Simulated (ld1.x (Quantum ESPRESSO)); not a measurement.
# LDA (PZ) PAW dataset for Am, scalar-relativistic all-electron reference.

```
Element                 : americium (Am)
Generator               : ld1.x (Quantum ESPRESSO) 7.5
Type                    : PAW
Functional              : LDA (PZ)
Relativity              : scalar-relativistic
Frozen core             : [Xe] 4f14 5d10
Valence charge          : 17
Reference configuration : 5f7 6s2 6p6 6d0 7s2 7p0
Partial waves           : 6s (bound): rcut 2.25, rcutus 2.90 bohr; 7s (bound): rcut 2.25, rcutus 2.90 bohr; 6p (bound): rcut 2.45, rcutus 3.00 bohr; 7p (bound, empty): rcut 2.45, rcutus 3.00 bohr; 6d (bound, empty): rcut 1.95, rcutus 2.60 bohr; 6d channel at 0.35 Ry: rcut 1.95, rcutus 2.60 bohr; 5f (bound): rcut 1.15, rcutus 1.25 bohr; 5f channel at 0.4 Ry: rcut 1.15, rcutus 1.25 bohr
Local potential         : all-electron potential smoothed inside 2.30 bohr (lloc = -1)
Core correction         : Bessel-smoothed model core, default radius (core density twice the valence density)
Augmentation charge     : BESSEL, radius 0.95 bohr
```

All-electron outer shells of the reference configuration (LDA (PZ), scalar-relativistic, ld1.x):

```csv
shell,level (eV),outermost node (bohr),outermost maximum (bohr)
5p,-232.75,0.39,0.67
5d,-111.20,0.41,0.75
6s,-51.07,0.73,1.26
6p,-23.03,0.83,1.52
7s,-4.07,1.66,3.39
5f,-2.68,0.41,0.96
6d,-1.35,1.01,2.45
7p,-1.00,2.15,5.12
```

**Question.** Is the overlap operator S = 1 + Σ q|β⟩⟨β| positive definite (Bessel basis up to 400 Ry)?

**Answer.** No: its lowest eigenvalue is -0.215, in the p channel, so the generalised eigenproblem breaks down once the basis is large enough.

Its largest configuration-test error is -55 meV (5f7 6s2 6p6 6d0 7s1 7p0). Test run stopped at test 3 of 9 (negative rho), 1 before it not solved. Not counted: 5f7 6s2 6p6 6d0 7s0 7p0 (solver errors, printed error -1923 eV).

The ghost test of this file was not conclusive. Its overlap operator is not positive definite in a basis up to 400 Ry (lowest eigenvalue p -0.22), so the file is unfit for use: the generalised eigenproblem breaks down once the basis is large enough, and its test numbers describe a broken file.

Time and hardware: the calculation behind this took 3.2 s of wall time on one thread (processor not recorded).
